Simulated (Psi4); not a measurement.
Cs (SMILES [Cs]), doublet (core potentials on Cs). Base run: Psi4 1.11 with HF/def2-SV(P).

Geometry (Å):
```xyz
1

Cs     0.0000     0.0000     0.0000
```
Charge 0, spin multiplicity 2.
Orbitals are unrestricted.
All else is at Psi4's defaults (density fitting).
Base energy -19.85519 Eh.

The base run was repeated with changes; each row names its change, and settings that it needs were set with it.

```
change                                                           ΔE vs base (eV)       <S^2>  SCF cycles
---------------------------------------------------------------  ---------------  ----------  ----------
base                                                                        0.00       0.750           8
reference = restricted open-shell                                           0.00           -           7
charge = 0; multiplicity = 4                                          (withheld)  (withheld)           9
charge = -1; multiplicity = 1                                         (withheld)       0.000           7
charge = 1; multiplicity = 3                                               17.21       2.002           9
charge = 2; multiplicity = 2                                               26.30       0.752           6
charge = 1; multiplicity = 3; reference = restricted open-shell            17.24           -           8
charge = 1; multiplicity = 1                                                3.49       0.000           6
charge = 0; multiplicity = 6                                               30.10       8.753           8
```

What belongs in the gaps?


- charge = 0; multiplicity = 4, ΔE vs base (eV): 14.61
- charge = 0; multiplicity = 4, <S^2>: 3.752
- charge = -1; multiplicity = 1, ΔE vs base (eV): 0.13

Open shells are given as the SCF converged; they aren't shown to be the lowest states, and a large step between rows can be another state.

All states are at the same geometry, so the differences are vertical. Another spin state of an ion may lie lower. Anions depend strongly on diffuse functions, and one that lies above the neutral species isn't bound at this level. A row whose <S^2> is well above S(S+1) is a mixture of spin states.
